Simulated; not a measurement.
Coulomb parameter of the 5f shell of the fermium ion Fm3+ in the model configuration [Rn] 5f9.5 7p1.5, as a second difference U = [E(n + 0.5) + E(n - 0.5) - 2 E(n)] / (0.5)^2 with all orbitals relaxed. "Bare": the charge of the atom changes with n. "Screened": the 7p shell takes up the change at fixed total charge, which measures U(5f,5f) + U(7p,7p) - 2 U(5f,7p). Method: scalar-relativistic Kohn-Sham, LDA (Slater exchange, Perdew-Wang correlation), spin-unpolarised, spherical densities, finite nucleus; Fermi nuclear charge, rms radius 5.89 fm (estimated from 0.836 A^(1/3) + 0.57 fm); computed with a radial shooting solver on a logarithmic mesh with Libxc functionals.

case              configuration  E - E(n) (eV)
start          [Rn] 5f9.5 7p1.5          0.000
bare +0.5       [Rn] 5f10 7p1.5        -21.927
bare -0.5        [Rn] 5f9 7p1.5         26.109
screened +0.5     [Rn] 5f10 7p1        -12.695
screened -0.5      [Rn] 5f9 7p2         14.388

U(bare) = 16.728 eV, U(screened by 7p) = 6.771 eV, against the Slater integral F0(5f,5f) = 24.409 eV with frozen orbitals.

Cost: 5 timed runs behind this took 0.23 to 0.24 s of wall time each (median 0.24 s), on one thread (processor not recorded).
